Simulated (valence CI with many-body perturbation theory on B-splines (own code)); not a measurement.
# At⁸⁰⁺ in brief

Level of theory: valence CI with perturbative core correlation (CI+MBPT): three valence electrons over a frozen Dirac-Fock core [He], a basis of 11 s, 11 p, 10 d, 8 f, 5 g, 2 h functions for each j, with the one-electron correlation potential Σ1 (screened to all orders), the two-electron term Σ2, the three-electron term Σ3, Breit, model QED; selected single and double excitations, second order for the rest, scaled by the run's own slope (own B-spline code, finite nucleus).

No measured spectrum was set against this ion. As an estimate, large intervals hold to a few tenths of a per cent, small ones and those within an open d or f shell to about a per cent.

Levels are named by their leading jj configuration (3d3/2^4 stands for four electrons in 3d with j = 3/2), which in mixed levels can hold well under half, so a name can repeat and another be missing.

Rates and lifetimes use the calculated energies. Strong lines usually hold to 10 to 20 %, long lifetimes can be off by a factor of two.

**Question.** What is the ground level?

**Answer.** (2s^2 2p1/2) J=1/2, composition 100 % 2s²2p ²P°, g = 0.596.

**Question.** What is the ionisation energy?

**Answer.** 26077 eV; NIST lists 26090 ± 150 eV (theoretical).

**Question.** How well does LS coupling describe the low levels?

**Answer.** Among the lowest 20 levels the leading LS term, summed over configurations, holds 76 % on average. For single configurations the figures are 75 % in LS and 99 % in jj coupling. Terms mix most in the J = 1/2 level at 349 eV, where the leading one holds 48 %.

**Question.** Name the longest-lived excited levels whose lifetime is computed, and their main decay.

**Answer.** (2s 2p1/2 2p3/2) J=5/2 at 3080 eV lives 74.2 ps, mostly by E1 to (2s^2 2p3/2) J=3/2; (2s 2p1/2^2) J=1/2 at 349 eV lives 26.3 ps, mostly by E1 to (2s^2 2p1/2) J=1/2.

**Question.** Where does the other parity begin?

**Answer.** At (2s 2p1/2^2) J=1/2, 349 eV.

The calculation behind this needed 77 s of wall time on one thread of Arm Neoverse V2. The host was shared with other jobs, which can slow a run.
